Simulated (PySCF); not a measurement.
These are M06-2X/def2-TZVP run with PySCF values and carry that method's errors.

```python
import json, numpy as np
from pyscf import gto, dft
from fastk import lowrank_exchange
atoms = """
O      1.113301    -0.492613    -0.079438
Si    -0.337667    -0.072843     0.529246
Cl    -1.689080    -1.431695    -0.179585
Cl    -0.834361     1.818185    -0.120881
H      1.791104     0.183328    -0.167216
"""
def scf(charge, spin, dm0=None):
    mol = gto.M(atom=atoms, basis='def2-tzvp', ecp={}, charge=charge, spin=spin, verbose=4, max_memory=3780)
    mf = dft.KS(mol, xc='m062x').density_fit(auxbasis="def2-universal-jkfit")
    mf.grids.level = 4
    mf.conv_tol = 1e-8
    mf.max_cycle = 60
    mf.kernel(dm0)
    if not mf.converged:
        mf = mf.newton().run(mf.mo_coeff, mf.mo_occ).undo_soscf()
    return mf
mf = scf(0, 1)
lowrank_exchange(mf)  # same exchange matrices as the stock routine, built faster for response steps
mo, _, stable, _ = mf.stability(return_status=True)
if not stable:
    mf.kernel(mf.make_rdm1(mo, mf.mo_occ))
e, occ = np.ravel(mf.mo_energy), np.ravel(mf.mo_occ)
ev = 27.211386245988
occupied, empty = np.sort(e[occ > 0]) * ev, np.sort(e[occ == 0]) * ev
print("highest occupied levels (eV):", np.round(occupied[-6:], 3))
print("lowest empty levels (eV):", np.round(empty[:6], 3))
res = dict(converged=bool(mf.converged), energy=mf.e_tot, dispersion=float(mf.get_dispersion()) if mf.do_disp() else 0.0, nlc=bool(mf.do_nlc()), nao=mf.mol.nao, cycles=mf.cycles,
           occupied=occupied[-8:].tolist(), empty=empty[:8].tolist(), dipole=mf.dip_moment().tolist(), s2=float(mf.spin_square()[0]),
           mulliken=mf.mulliken_pop(verbose=3)[1].tolist(), meta_lowdin=mf.mulliken_meta(verbose=3)[1].tolist())
res["spin_pop"] = mf.mulliken_spin_pop(verbose=3)[1].tolist()
json.dump(res, open("result.json", "w"))
```

Output (fastk is a local helper that only speeds up exchange builds; the second block of atomic charges is the meta-Löwdin one):

```
nuclear repulsion = 265.750262482418
number of shells = 54
number of NR pGTOs = 243
number of NR cGTOs = 148
basis = def2-tzvp
ecp = {}

******** <class 'pyscf.df.df_jk.DFUKS'> ********
method = DFUKS
initial guess = minao
damping factor = 0
level_shift factor = 0
DIIS = <class 'pyscf.scf.diis.CDIIS'>
diis_start_cycle = 1
diis_space = 8
diis_damp = 0
SCF conv_tol = 1e-08
SCF conv_tol_grad = None
SCF max_cycles = 60
direct_scf = False
number electrons alpha = 29  beta = 28
XC library pyscf.dft.libxc version 7.1.2
    S. Lehtola, C. Steigemann, M. J. T. Oliveira, and M. A. L. Marques,  SoftwareX 7, 1–5 (2018)
XC functionals = m062x
    Y. Zhao and D. G. Truhlar,  Theor. Chem. Acc. 120, 215 (2008)
    Y. Zhao and D. G. Truhlar,  Theor. Chem. Acc. 120, 215 (2008)
radial grids:
    Treutler-Ahlrichs [JCP 102, 346 (1995); DOI:10.1063/1.469408] (M4) radial grids

becke partition: Becke, JCP 88, 2547 (1988); DOI:10.1063/1.454033
grids dens level: 4
symmetrized grids: False
small_rho_cutoff = 0
tot grids = 130272
******** <class 'pyscf.df.df.DF'> ********
auxbasis = def2-universal-jkfit
init E= -1286.20810103903
  alpha nocc = 29  HOMO = -0.181494991604623  LUMO = 0.0103117680671326
  beta  nocc = 28  HOMO = -0.405297092663723  LUMO = -0.18149499160463

WARN: HOMO -0.181494991604623 >= LUMO -0.18149499160463

cycle= 1 E= -1285.73000333195  delta_E= 0.478  |g|= 0.468  |ddm|= 1.55
  alpha nocc = 29  HOMO = -0.287026237133674  LUMO = 0.0240027115361597
  beta  nocc = 28  HOMO = -0.349205651755672  LUMO = -0.124974307060505
  HOMO = -0.287026237134  LUMO = -0.124974307061  gap/eV = 4.40966
cycle= 2 E= -1285.69752605775  delta_E= 0.0325  |g|= 0.585  |ddm|= 0.68
  alpha nocc = 29  HOMO = -0.279645294713582  LUMO = 0.0329656620532417
  beta  nocc = 28  HOMO = -0.385773541761011  LUMO = -0.0938555093559543
  HOMO = -0.279645294714  LUMO = -0.093855509356  gap/eV = 5.05560
cycle= 3 E= -1285.82212594654  delta_E= -0.125  |g|= 0.0476  |ddm|= 0.317
  alpha nocc = 29  HOMO = -0.279576673359948  LUMO = 0.0414938587103824
  beta  nocc = 28  HOMO = -0.395235086939159  LUMO = -0.0892426592254836
  HOMO = -0.27957667336  LUMO = -0.0892426592255  gap/eV = 5.17925
cycle= 4 E= -1285.82320896295  delta_E= -0.00108  |g|= 0.024  |ddm|= 0.069
  alpha nocc = 29  HOMO = -0.283433499806144  LUMO = 0.0406718686778007
  beta  nocc = 28  HOMO = -0.392732119550293  LUMO = -0.0926612930838431
  HOMO = -0.283433499806  LUMO = -0.0926612930838  gap/eV = 5.19118
cycle= 5 E= -1285.82353904226  delta_E= -0.00033  |g|= 0.0057  |ddm|= 0.036
  alpha nocc = 29  HOMO = -0.283618751511895  LUMO = 0.0410185968843294
  beta  nocc = 28  HOMO = -0.392302003277611  LUMO = -0.0926835342422478
  HOMO = -0.283618751512  LUMO = -0.0926835342422  gap/eV = 5.19561
cycle= 6 E= -1285.82358302548  delta_E= -4.4e-05  |g|= 0.00228  |ddm|= 0.02
  alpha nocc = 29  HOMO = -0.284260372508967  LUMO = 0.0408033763588774
  beta  nocc = 28  HOMO = -0.392578719120997  LUMO = -0.0934950529546654
  HOMO = -0.284260372509  LUMO = -0.0934950529547  gap/eV = 5.19099
cycle= 7 E= -1285.82358886523  delta_E= -5.84e-06  |g|= 0.000756  |ddm|= 0.00666
  alpha nocc = 29  HOMO = -0.284191387575682  LUMO = 0.040844933999092
  beta  nocc = 28  HOMO = -0.392488127580416  LUMO = -0.0935754210947835
  HOMO = -0.284191387576  LUMO = -0.0935754210948  gap/eV = 5.18692
cycle= 8 E= -1285.82358964222  delta_E= -7.77e-07  |g|= 0.000199  |ddm|= 0.00233
  alpha nocc = 29  HOMO = -0.284187732753274  LUMO = 0.040848795492895
  beta  nocc = 28  HOMO = -0.392515000931202  LUMO = -0.0935725439640791
  HOMO = -0.284187732753  LUMO = -0.0935725439641  gap/eV = 5.18690
cycle= 9 E= -1285.82358970365  delta_E= -6.14e-08  |g|= 6.93e-05  |ddm|= 0.000465
  alpha nocc = 29  HOMO = -0.284194642734498  LUMO = 0.0408447780256847
  beta  nocc = 28  HOMO = -0.392513351392392  LUMO = -0.0936053106344303
  HOMO = -0.284194642734  LUMO = -0.0936053106344  gap/eV = 5.18620
cycle= 10 E= -1285.8235897085  delta_E= -4.84e-09  |g|= 2.47e-05  |ddm|= 0.000111
  alpha nocc = 29  HOMO = -0.284191901615657  LUMO = 0.0408441479807463
  beta  nocc = 28  HOMO = -0.392512854079252  LUMO = -0.0936018099987734
  HOMO = -0.284191901616  LUMO = -0.0936018099988  gap/eV = 5.18622
Extra cycle  E= -1285.8235897089  delta_E= -4.05e-10  |g|= 1.69e-05  |ddm|= 4.39e-05
converged SCF energy = -1285.8235897089  <S^2> = 0.75250429  2S+1 = 2.0025027
uhf_internal: lowest eigs of H = [0.36468524 0.3864052  0.39103454]
<class 'pyscf.df.df_jk.DFUKS'> wavefunction is stable in the internal stability analysis
highest occupied levels (eV): [-11.166 -11.047 -10.925 -10.731 -10.681  -7.733]
lowest empty levels (eV): [-2.547  0.949  1.111  1.506  1.54   1.699]
Dipole moment(X, Y, Z, Debye):  1.61724,  0.83044,  0.67888
 ** Mulliken atomic charges   ( Nelec_alpha | Nelec_beta ) **
charge of  0O =     -0.48630  (     4.26290      4.22340 )
charge of  1Si =      0.53478  (     7.14340      6.32181 )
charge of  2Cl =     -0.18573  (     8.62724      8.55849 )
charge of  3Cl =     -0.20671  (     8.63742      8.56928 )
charge of  4H =      0.34395  (     0.32904      0.32701 )
 ** Mulliken pop alpha/beta on meta-lowdin orthogonal AOs **
 ** Mulliken atomic charges   ( Nelec_alpha | Nelec_beta ) **
charge of  0O =     -0.74289  (     4.40572      4.33718 )
charge of  1Si =      0.93453  (     6.91909      6.14638 )
charge of  2Cl =     -0.26656  (     8.67262      8.59394 )
charge of  3Cl =     -0.29185  (     8.68499      8.60686 )
charge of  4H =      0.36677  (     0.31759      0.31564 )
 ** Mulliken Spin Density (per atom)  **
spin density of  0 O =      0.03950
spin density of  1 Si =      0.82159
spin density of  2 Cl =      0.06875
spin density of  3 Cl =      0.06814
spin density of  4 H =      0.00202
```

Cost: roughly 9 core-minutes.
